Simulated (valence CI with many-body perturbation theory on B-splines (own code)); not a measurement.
The numbers below are computed, except where a source is named.
**Cn LXXIII: what the settings do**

Level of theory: relativistic CI+MBPT: four valence electrons over a frozen Dirac-Fock core [Kr], radial functions for each j: 6 s, 6 p, 5 d, 5 f, 1 g, with the one-electron correlation potential Σ1 (screened to all orders), the two-electron term Σ2, the three-electron term Σ3, Breit, model QED; selected single and double excitations, second order for the rest (own B-spline code, finite nucleus).

No measured spectrum was set against this ion. As an estimate, large intervals hold to a few tenths of a per cent, small ones and those within an open d or f shell to about a per cent. The list stops below the first excitations out of the core. Only levels of the ground parity were solved; by the run's estimate the other parity begins above the list, which can be wrong where configurations are misplaced. The start configuration was taken from a lighter ion of the sequence.

The reference run has the lowest level (4d3/2^4) J=0 and an ionisation energy of 5589.71 eV. Its largest variational space holds 7044 state functions.

Levels are named by their leading jj configuration (3d3/2^4 stands for four electrons in 3d with j = 3/2), which in mixed levels can hold well under half, so a name can repeat and another be missing.

Changed runs:
A. shift of the energy in Σ1 (hartree) 0 → -96.267
B. logarithmic knot step 0.27 → 0.4
C. natural orbitals for correlation on → off
D. closed core [Kr] → [Kr] 4d1 (bad on purpose)

Excitation energies of the reference run in cm⁻¹, and shifts in cm⁻¹:

| Level | Reference | A | B | C |
| --- | --- | --- | --- | --- |
| (4d3/2^3 4d5/2) J=1 | 1225840 | -438589 | -4.4 | -549 |
| (4d3/2^3 4d5/2) J=4 | 1296210 | -438676 | -2.4 | -386 |
| (4d3/2^3 4d5/2) J=2 | 1320060 | -440864 | -2.9 | -127 |
| (4d3/2^3 4d5/2) J=3 | 1335390 | -440083 | -2.5 | -136 |
| Ionisation energy (eV) | 5589.71 | -57.92 | -0.0087 | -0.21 |

Run D: It gave no result: the perturbation theory needs a core of closed shells. The program said: "the core must hold closed shells only".

Run times: 4 of the runs behind this took 41 to 52 s of wall time each, on one thread of Arm Neoverse N1. The hosts were shared, so the times are rough.
